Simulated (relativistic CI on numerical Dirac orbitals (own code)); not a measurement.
**Radial parameters of Bh106+**

Method of calculation: Dirac equation for one electron, model QED (radiative potential, 1s self-energy scaled to tabulated hydrogen-like ionisation energies) (own radial code, finite nucleus).

Slater integrals F^k, G^k are unscaled and averaged over j, outside the closed core (none); ζ comes from projecting the Hamiltonian with its Breit term on Σ l·s of the shell.

- 2p: ζ(2p) = 5.287e+07 cm⁻¹; <r>(2p) = 0.03991, <r^2>(2p) = 0.001999 (bohr units).
- 3p: ζ(3p) = 1.5761e+07 cm⁻¹; <r>(3p) = 0.103, <r^2>(3p) = 0.0125 (bohr units).
- 3d: ζ(3d) = 2.1157e+06 cm⁻¹; <r>(3d) = 0.09314, <r^2>(3d) = 0.009996 (bohr units).

Averages of the first 10 configurations, taken without configuration mixing, which lowers the lowest level and can move excited configurations by several eV; other configurations of the list can lie among them:

| Configuration | Parity | States | Average energy above the lowest level (eV) |
| --- | --- | --- | --- |
| 1s | even | 2 | 0 |
| 2s | even | 2 | 140213 |
| 2p | odd | 6 | 146524 |
| 3s | even | 2 | 169207 |
| 3p | odd | 6 | 171091 |
| 3d | even | 10 | 172455 |
| 4s | even | 2 | 178907 |
| 4p | odd | 6 | 179686 |
| 4d | even | 10 | 180256 |
| 4f | odd | 14 | 180442 |

The run behind this needed 4.5 s of wall time on one thread (processor not recorded).
